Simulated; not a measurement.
## Appearance energy of a fragment ion: CH8O2Si2 → [SiH3]+ + SiH(CH3)(OH)O + e⁻

Gas-phase species: CH8O2Si2 `C[SiH](O)O[SiH3]`, singlet; [SiH3]+ `[SiH3+]`, singlet; SiH(CH3)(OH)O, doublet. 

Shapes, held fixed at every level: PBE0-D4/def2-TZVP. Flexible molecules stand in one conformer, not always the lowest. Programs: an electronic-structure code. Electronic energies: no zero-point or thermal term.

```csv
level,kind,ΔE (eV),less CCSD(T)/CBS estimate
MP2/def2-SVP,perturbation theory,+13.59,-0.32
MP2/def2-TZVPP,perturbation theory,+14.00,+0.09
SPW92/def2-TZVPP,LDA,+14.13,+0.22
r2SCAN-D4/def2-TZVPP,meta-GGA,+13.66,-0.25
BHLYP-D4/def2-TZVPP,global hybrid,+13.53,-0.38
wB97X-V/def2-TZVPP,range-separated hybrid,+13.67,-0.24
CCSD(T)/def2-TZVPP,coupled cluster or CI,+13.68,-0.23
CCSD(T)/CBS estimate,coupled cluster or CI,+13.91,0.00
```

The highest level, CCSD(T)/CBS estimate, gives ΔE = +13.91 eV; the levels span +13.53 to +14.13. The column of differences is taken from that level and isn't an error. No measured value is set beside it here. Open shells run unrestricted. The CBS estimate extrapolates MP2 from def2-TZVPP and def2-QZVPP and adds CCSD(T) − MP2 in the triple-zeta set, cores frozen. The onset seen in experiment also holds zero-point changes and kinetic shifts.

Time and hardware: 24 timed runs behind this (inputs of 4 to 13 atoms) took 0.15 s to 4.8 min of wall time each (median 7.3 s), on 2 to 4 threads of AMD EPYC 7B13 or Arm Neoverse V1 (where recorded). Some hosts were shared, and the program was a development build.
